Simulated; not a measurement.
Correlation energies from several functionals, in hartree. Species: C3+ [He] 2s1; Ra [Rn] 7s2; Ce4+ [Xe]; Sb28+ [Ar] 3d5. Method: non-relativistic Kohn-Sham, exchange-only PBE, spin-polarised, spherical densities, point nucleus; computed with a radial shooting solver on a logarithmic mesh with Libxc functionals. Every spin shell is full or empty, so the densities are truly spherical. Functionals are evaluated on that one density, not self-consistently.

functional        C3+       Ra     Ce4+    Sb28+
PW92         -0.20308  -9.1799  -5.4011  -2.6283
PZ           -0.20225  -9.1911  -5.4021  -2.6186
PBE         -0.056236  -5.4240  -3.0227  -1.1861
PBEsol      -0.072594  -6.0684  -3.4145  -1.3768
PW91        -0.067491  -5.8165  -3.2696  -1.3494
AM05         -0.17770  -8.6594  -5.0442  -2.4279
revTPSS     -0.057093  -5.4706  -3.0567  -1.2024
B95         -0.073049  -6.7552  -3.7459  -1.6511

Run times: 4 timed runs behind this took 0.11 to 0.43 s of wall time each, on one thread (processor not recorded).
